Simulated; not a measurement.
Reactions of GeH₄Te (`[GeH3][TeH]`).

Program: an electronic-structure code. Geometries: PBE0-D4/def2-TZVP. ΔE: electronic, gas phase. CCSD(T)/CBS is the MP2 limit (def2-TZVPP, def2-QZVPP) plus CCSD(T) − MP2 in def2-TZVPP, frozen cores. This one scheme is used for every species. def2 core potentials past Kr. For As, Ge, Te outer-core shells are correlated without core-valence functions, which leaves a few kJ/mol of doubt a bond. Scalar relativity is left out up to krypton. One conformer a species, not always the lowest.

**Question.** Order these by ΔE at CCSD(T)/CBS, lowest first. (Best estimate.)
A. `[GeH3][TeH]` + `C[O][AlH2]` → `C[O][AlH][GeH3]` + H₂Te
B. `[GeH3][TeH]` + `[AlH2][CH2][SiH3]` → `[SiH3][CH2][AlH][TeH]` + GeH₄
C. `[GeH3][TeH]` + `BC(=C)O` → `BC(=C)[O][GeH3]` + H₂Te
D. `[GeH3][TeH]` + `C=CCl` → `C=C(Cl)[TeH]` + GeH₄
E. `[GeH3][TeH]` + `N[AsH2]` → `N[AsH][TeH]` + GeH₄
F. `[GeH3][TeH]` + `[NH2][GeH2][F]` → `[F][GeH2][NH][GeH3]` + H₂Te
G. `[GeH3][TeH]` + `C=C=O` → `O=C=C[TeH]` + GeH₄
H. `[GeH3][TeH]` + `NBS` → `NB[S][GeH3]` + H₂Te

**Answer.** B (-0.73 eV), E (-0.03 eV), H (+0.21 eV), A (+0.34 eV), C (+0.49 eV), F (+0.59 eV), G (+0.88 eV), D (+1.03 eV).

Largest T1 diagnostic: 0.016, for `C=C=O`.

Wall-clock times of runs on species here: PBE0-D4/def2-TZVP vibrational analysis (16 runs), 1.5 s to 6.5 min each. They ran on 2 to 4 threads of various AMD EPYC, Arm Neoverse and Intel Xeon processors (where recorded), plus one NVIDIA H100 GPU for one of the runs. Some shared hosts and GPUs; development build.
